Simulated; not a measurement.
Reactions of `NC(S)C[SiH3]`.

Computed with an electronic-structure code on PBE0-D4/def2-TZVP structures; ΔE is electronic, products minus reactants. CCSD(T)/CBS adds triple-zeta CCSD(T) − MP2 to the extrapolated MP2 energy (def2 sets, frozen cores). This one scheme is used for every species. Functionals use def2-TZVPP. def2 core potentials past Kr. For As, In outer-core shells are correlated without core-valence functions, which leaves a few kJ/mol of doubt a bond. Scalar relativity is left out up to krypton. Each species was taken in one conformer, which may not be the lowest.

```json
{"reaction": "`NC(S)C[SiH3]` + `C=C(F)S` → `C=C(F)S[SiH3]` + `CC(N)S`", "MP2/CBS(def2) (eV)": "-0.69", "PBE-D4 (eV)": "-0.65", "CCSD(T)/CBS(def2) (eV)": "-0.66"}
{"reaction": "`NC(S)C[SiH3]` + `CCB(O)O` → `CCB(O)O[SiH3]` + `CC(N)S`", "MP2/CBS(def2) (eV)": "-0.95", "PBE-D4 (eV)": "-0.79", "CCSD(T)/CBS(def2) (eV)": "-0.95"}
{"reaction": "`NC(S)C[SiH3]` + `O[AsH2]` → `[SiH3]O[AsH2]` + `CC(N)S`", "MP2/CBS(def2) (eV)": "-1.00", "PBE-D4 (eV)": "-0.84", "CCSD(T)/CBS(def2) (eV)": "-1.00"}
{"reaction": "`NC(S)C[SiH3]` + NH₃ → `NC(N)S` + `C[SiH3]`", "MP2/CBS(def2) (eV)": "0.19", "PBE-D4 (eV)": "0.06", "CCSD(T)/CBS(def2) (eV)": "0.14"}
{"reaction": "`NC(S)C[SiH3]` + `O[SiH2]O` → `O[SiH2]OC[SiH3]` + `NCS`", "MP2/CBS(def2) (eV)": "1.06", "PBE-D4 (eV)": "0.87", "CCSD(T)/CBS(def2) (eV)": "0.95"}
{"reaction": "`NC(S)C[SiH3]` + `OB(O)O` → `OB(O)O[SiH3]` + `CC(N)S`", "MP2/CBS(def2) (eV)": "-0.95", "PBE-D4 (eV)": "-0.80", "CCSD(T)/CBS(def2) (eV)": "-0.96"}
{"reaction": "`NC(S)C[SiH3]` + `SSS` → `[SiH3]CSSS` + `NCS`", "MP2/CBS(def2) (eV)": "0.07", "PBE-D4 (eV)": "0.04", "CCSD(T)/CBS(def2) (eV)": "0.09"}
{"reaction": "`NC(S)C[SiH3]` + `[OH][In]([F])[SH]` → `[F][In]([SH])[O][SiH3]` + `CC(N)S`", "MP2/CBS(def2) (eV)": "-1.07", "PBE-D4 (eV)": "-0.86", "CCSD(T)/CBS(def2) (eV)": "-1.08"}
{"reaction": "`NC(S)C[SiH3]` + `NC(N)=O` → `NC(=O)N[SiH3]` + `CC(N)S`", "MP2/CBS(def2) (eV)": "-0.60", "PBE-D4 (eV)": "-0.49", "CCSD(T)/CBS(def2) (eV)": "-0.60"}
```

Largest T1 diagnostic: 0.016, for `[OH][In]([F])[SH]`.

Wall-clock times of runs on species here (4 to 15 atoms): PBE-D4/def2-TZVPP single point (22 runs), 0.75 to 23 s each on 2 to 4 threads, plus one NVIDIA H100 GPU for one of the runs; CCSD(T)/def2-TZVPP single point (22 runs), 1.6 s to 13 min each on 2 to 4 threads, plus one NVIDIA H100 GPU for 3 of the runs. They ran on various AMD EPYC, Arm Neoverse and Intel Xeon processors (where recorded). Some hosts and some GPUs were shared with other jobs. The program was a development build.
